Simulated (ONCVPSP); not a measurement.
# Logarithmic derivatives: aluminium (Al), ONCV

* Element: Al (Z = 13)
* Generator: ONCVPSP 4.0.1
* Type: optimised norm-conserving Vanderbilt (ONCV)
* Functional: revPBE
* Relativity: non-relativistic
* Frozen core: [Ne]
* Valence charge: 3
* Reference configuration: 3s2 3p0.75 (charge +0.25)
* Partial waves: 3s: rc 2.05 bohr, ncon 5, nbas 9, qcut 3 1/bohr, 3 projectors, debl 2.8 Ha; 3p: rc 2.75 bohr, ncon 5, nbas 8, qcut 3.2 1/bohr, 2 projectors, debl 3.1 Ha; d scattering state at 0.13 Ha: rc 2.85 bohr, ncon 4, nbas 8, qcut 4 1/bohr, 1 projector
* Local potential: polynomial inside 1.35 bohr (lpopt 5, dvloc0 0 Ha)
* Core correction: polynomial model core, fcfact 0.45

The phase is arctan(r·R′/R) of the radial function R(r), unwrapped; energies in Ha, scanned from -2 to 5 Ha. A pole is an energy at which the radial function vanishes at the test radius. The pseudo phase is shifted by a multiple of π to meet the all-electron one at the reference energy, and phase errors are pseudo minus all-electron; the curves can meet again beyond the range given. Levels narrower than the energy grid can be missing from the lists of poles.

Q: For each channel, where are the poles, and over which energies does the pseudopotential scatter like the atom?

A:

```
channel  radius (bohr)  reference energy (Ha)  poles, all-electron  poles, pseudo  unbroken range about the reference energy with phases within 0.05 rad  phase error 1 Ha above the reference energy (rad)
      s           2.08                  -0.34                 1.21           1.21                                                        the whole range                                             -0.000
      p           2.79                  -0.15           0.52, 3.39     0.51, 3.38                                                              below 1.5                                             -0.004
      d           2.89                   0.13           0.85, 3.07     0.87, 3.51                                                              below 1.2                                             +0.030
```

Phases in the d channel:

```csv
E (Ha),all-electron,pseudo
-1.98,1.360,1.360
-1.80,1.347,1.347
-1.62,1.333,1.333
-1.44,1.315,1.315
-1.26,1.292,1.292
-1.08,1.264,1.264
-0.90,1.226,1.226
-0.72,1.172,1.173
-0.54,1.091,1.091
-0.36,0.951,0.952
-0.18,0.670,0.672
0.00,0.040,0.041
0.18,-0.765,-0.765
0.36,-1.185,-1.183
0.54,-1.384,-1.381
0.72,-1.504,-1.497
0.90,-1.595,-1.583
1.08,-1.684,-1.659
1.26,-1.799,-1.746
1.44,-2.012,-1.869
1.62,-2.652,-2.108
1.80,-3.873,-2.767
1.98,-4.316,-3.822
2.16,-4.475,-4.259
2.34,-4.558,-4.429
2.52,-4.611,-4.519
2.70,-4.650,-4.576
2.88,-4.682,-4.617
3.06,-4.710,-4.649
3.24,-4.738,-4.676
3.42,-4.766,-4.701
3.60,-4.798,-4.725
3.78,-4.839,-4.750
3.96,-4.898,-4.778
4.14,-4.997,-4.813
4.32,-5.218,-4.862
4.50,-5.961,-4.942
4.68,-7.113,-5.115
4.86,-7.481,-5.714
```

Timing: the ONCVPSP run behind this took 4.7 s of wall time on one thread (processor not recorded).
